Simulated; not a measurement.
Correlation energies from several functionals, in hartree. Species: Cu+ [Ar] 3d10; Ac+ [Rn] 7s2; Ga2+ [Ar] 3d10 4s1; Am2+ [Rn] 5f7. Method: non-relativistic Kohn-Sham, r2SCAN, spin-polarised, spherical densities, point nucleus; meta-GGA in the generalised Kohn-Sham scheme; computed with a radial shooting solver on a logarithmic mesh with Libxc functionals. Every spin shell is full or empty, so the densities are truly spherical. Functionals are evaluated on that one density, not self-consistently.

\begin{tabular}{lrrrr}
functional & Cu+ & Ac+ & Ga2+ & Am2+ \\ \hline
PW92 & -2.5158 & -9.2507 & -2.6629 & -9.9569 \\
VWN5 & -2.5278 & -9.2869 & -2.6758 & -9.9965 \\
PZ & -2.5112 & -9.2623 & -2.6581 & -9.9605 \\
Chachiyo & -2.4768 & -9.1536 & -2.6232 & -9.8467 \\
PBE & -1.3290 & -5.4638 & -1.4049 & -5.9427 \\
PBEsol & -1.5212 & -6.1116 & -1.6074 & -6.6270 \\
P86 & -1.5046 & -6.1504 & -1.5918 & -6.6582 \\
AM05 & -2.3165 & -8.7284 & -2.4565 & -9.4194 \\
OP (B88) & -1.3077 & -4.6887 & -1.3730 & -5.0371 \\
r2SCAN & -1.3478 & -5.5247 & -1.4206 & -6.0008 \\
B95 & -1.5870 & -6.8185 & -1.6891 & -7.4238 \\
Tao-Mo & -1.2666 & -5.3459 & -1.3412 & -5.8279 \\
\end{tabular}

Time and hardware: 4 timed runs behind this took 0.26 to 0.45 s of wall time each, on one thread (processor not recorded).
